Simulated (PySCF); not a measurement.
Where the electron goes

Compound: (ClZn-mu-OMe)2, C₂H₆Cl₂O₂Zn₂ (singlet state).
Z-matrix (Å and degrees, PBE0-D3(BJ)/def2-SVP geometry), rows numbered from 1:
```
Zn
Cl  1  2.1212
O   1  1.9269  2  138.31
C   3  1.4019  1  131.15  2    -2.49
Zn  3  1.9241  1   97.10  2   179.07
Cl  5  2.1206  3  138.69  1   179.03
O   1  1.9254  2  138.80  3   176.98
C   7  1.4016  1  131.36  2     7.62
H   4  1.1029  3  110.73  1   158.37
H   4  1.1049  3  111.56  1   -81.60
H   4  1.1033  3  110.95  1    38.65
H   8  1.1051  7  111.68  1    82.53
H   8  1.1030  7  110.74  1  -157.33
H   8  1.1031  7  110.85  1   -37.72
```

Computed with PySCF, TDDFT B3LYP/def2-SVPD, vertical, gas phase, core orbitals frozen in the response.

Kohn–Sham orbitals with the atoms that hold most of them (Löwdin shares over 4%, at most four atoms; ? is withheld):

```csv
orbital,ε (eV),atoms
HOMO-3,-8.43,"Cl6 46%, Cl2 42%"
HOMO-2,-8.33,"Cl2 38%, Cl6 37%, O7 7%, O3 7%"
HOMO-1,-8.29,?
HOMO,-8.16,"Cl2 36%, Cl6 33%, O3 9%, O7 9%"
LUMO,-1.73,?
LUMO+1,-0.55,"Zn5 23%, Zn1 22%, O7 13%, O3 13%"
LUMO+2,-0.47,"Zn1 30%, Zn5 27%, O3 13%, O7 12%"
```

Problem. Give the leading atoms of the LUMO.

Solution. Zn1 (bonded to Cl and 2 O) 22%; Zn5 (bonded to Cl and 2 O) 22%; Cl2 (bonded to Zn) 12%; Cl6 (bonded to Zn) 12%. By element: zinc 44%, chlorine 24%.

Problem. Give the leading atoms of the HOMO-1.

Solution. O3 (bonded to C and 2 Zn) 32%; O7 (bonded to C and 2 Zn) 31%; C4 (bonded to O and 3 H) 8%; C8 (bonded to O and 3 H) 8%. By element: oxygen 63%, carbon 15%.

Problem. How does S1 compare with the orbital gap of 6.44 eV?

Solution. S1 is at 5.48 eV (f = 0.0000), 0.95 eV below the gap, made of HOMO→LUMO (96%). 

Problem. Give energy, strength and leading configuration of S1, S2 and S3, and follow the Löwdin shares of the leading atoms from the occupied to the empty orbital.

Solution. 
- S1 (5.48 eV, f 0.0000), HOMO→LUMO (96%): Cl2 36% → 12%, Cl6 33% → 12%, Zn1 at most 9% → 22%, Zn5 at most 9% → 22%; the Löwdin share of zinc is at most 14% in HOMO and 44% in LUMO
- S2 (5.52 eV, f 0.0011), HOMO-1→LUMO (97%): O3 32% → at most 12%, O7 31% → at most 12%, Zn1 at most 8% → 22%, Zn5 at most 8% → 22%; the Löwdin share of zinc is at most 16% in HOMO-1 and 44% in LUMO
- S3 (5.66 eV, f 0.011), HOMO-2→LUMO (95%): Cl2 38% → 12%, Cl6 37% → 12%, Zn1 at most 8% → 22%, Zn5 at most 8% → 22%; the Löwdin share of zinc is at most 11% in HOMO-2 and 44% in LUMO

Run time: the TDDFT B3LYP/def2-SVPD run behind this (14 atoms in its input) took 8.1 min on one thread of Arm Neoverse V1, with a peak memory of 1.4 GiB. The host was shared, so the time is rough.
